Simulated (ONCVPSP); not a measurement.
Building the ONCV potential for Ra (PBE, scalar-relativistic).

* Element: Ra
* Generator: ONCVPSP 4.0.1
* Type: optimised norm-conserving Vanderbilt (ONCV)
* Functional: PBE
* Relativity: scalar-relativistic
* Frozen core: [Xe] 4f14 5d10
* Valence charge: 10
* Reference configuration: 6s2 6p6 7s1 7p1
* Partial waves: 6s+7s: rc 2.95 bohr, ncon 4, nbas 7, qcut 5 1/bohr, 2 projectors; 6p+7p: rc 3.70 bohr, ncon 4, nbas 8, qcut 3.2 1/bohr, 2 projectors; d scattering state at 0.26 Ha: rc 2.95 bohr, ncon 4, nbas 8, qcut 3.6 1/bohr, local
* Local potential: the d channel
* Core correction: none

In the d channel the program set the typed energies aside and used 0.050 Ha.

All-electron outer shells of the reference configuration (PBE, scalar-relativistic, ld1.x):

| shell | level (eV) | outermost node (bohr) | outermost maximum (bohr) |
| --- | --- | --- | --- |
| 5d | -70.60 | 0.46 | 0.88 |
| 6s | -36.36 | 0.86 | 1.53 |
| 6p | -17.92 | 0.98 | 1.84 |
| 7s | -4.02 | 1.99 | 4.00 |
| 7p | -1.61 | 2.54 | 5.67 |

Does the generator finish with these settings?

Yes, a potential is produced and its reference levels are reproduced.

Estimate the cutoffs (Ha) at which the residual kinetic energy of the hardest occupied pseudo-wave falls to 1 and 0.1 mHa per electron.

6.9 Ha and 8.7 Ha.

What does a ghost test show?

No bound ghost flagged; no localised positive-energy state flagged.

Tests: 6s2 6p6 7s2 7p0; 6s2 6p6 7s1 7p0; 6s2 6p6 7s0 7p0; 6s2 6p6 7s1.5 7p0. Which has the largest error in its energy relative to the reference configuration, and how large is it?

6s2 6p6 7s0 7p0, with -1.2 meV (all-electron minus pseudo) on +13.25 eV.

Cost: the ONCVPSP run behind this took 3.8 s of wall time on one thread (processor not recorded).
